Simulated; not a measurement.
Species: AlH4SCl, charge 0, singlet. AlH4SCl (SMILES S.[AlH2][Cl]).
B3LYP-D3(BJ)/def2-TZVP minimum from the program:
```
Al
H 1 1.5766
H 1 1.5766 2 123.28
Cl 1 2.1454 2 115.85 3 153.87
S 1 2.5627 2 97.20 3 -103.48
H 5 1.3451 1 95.44 2 -164.53
H 5 1.3451 6 92.85 1 -95.75
```
Charge 0, spin multiplicity 1.

Total energies in hartree. Open shells are spin-unrestricted; no spin-orbit coupling. Cores are frozen in correlated methods. No relativity. For partners of very few electrons the exact lower level stands in for a higher one.

| species | HF/cc-pV(T+d)Z | CCSD(T)/cc-pV(T+d)Z | HF/cc-pV(Q+d)Z | CCSD(T)/cc-pV(Q+d)Z | CCSD(T)/cc-pV(D+d)Z | CCSDT(Q)/cc-pV(D+d)Z |
|---|---|---|---|---|---|---|
| 1: AlH4SCl (SMILES S.[AlH2][Cl]) | -1101.40527 | -1101.94926 | -1101.41552 | -1102.00073 | -1101.78128 | -1101.78304 |
| 2: Al (doublet) | -241.87908 | -241.93131 | -241.88044 | -241.93374 | -241.92191 | -241.92229 |
| 3: H (doublet) | -0.49981 | -0.49981 | -0.49995 | -0.49995 | -0.49928 | -0.49928 |
| 4: Cl (doublet) | -459.48556 | -459.67356 | -459.48916 | -459.69449 | -459.60403 | -459.60445 |
| 5: S (triplet) | -397.50938 | -397.65444 | -397.51264 | -397.66785 | -397.60412 | -397.60456 |

Task: Work out the atomisation energy (electronic, to ground-state atoms) in kJ/mol: take Hartree-Fock from cc-pV(Q+d)Z, extrapolate the CCSD(T) correlation energy as X^-3 (X = 3, 4), and add CCSDT(Q) - CCSD(T) in cc-pV(D+d)Z. 1 hartree = 2625.5 kJ/mol.

Result: 
Species 1: correlation (64·(-0.58521) - 27·(-0.54399))/37 = -0.61529; step -0.00176; E1 = -1101.41552 + (-0.61529) + (-0.00176) = -1102.03257
Species 2: correlation (64·(-0.05330) - 27·(-0.05223))/37 = -0.05408; step -0.00038; E2 = -241.88044 + (-0.05408) + (-0.00038) = -241.93490
Species 3: correlation (64·(0.00000) - 27·(0.00000))/37 = 0.00000; step +0.00000; E3 = -0.49995 + (0.00000) + (+0.00000) = -0.49995
Species 4: correlation (64·(-0.20533) - 27·(-0.18800))/37 = -0.21798; step -0.00042; E4 = -459.48916 + (-0.21798) + (-0.00042) = -459.70756
Species 5: correlation (64·(-0.15521) - 27·(-0.14506))/37 = -0.16262; step -0.00044; E5 = -397.51264 + (-0.16262) + (-0.00044) = -397.67570
-1·E1 +1·E2 +4·E3 +1·E4 +1·E5 = 0.71461 hartree = 1876.2 kJ/mol.
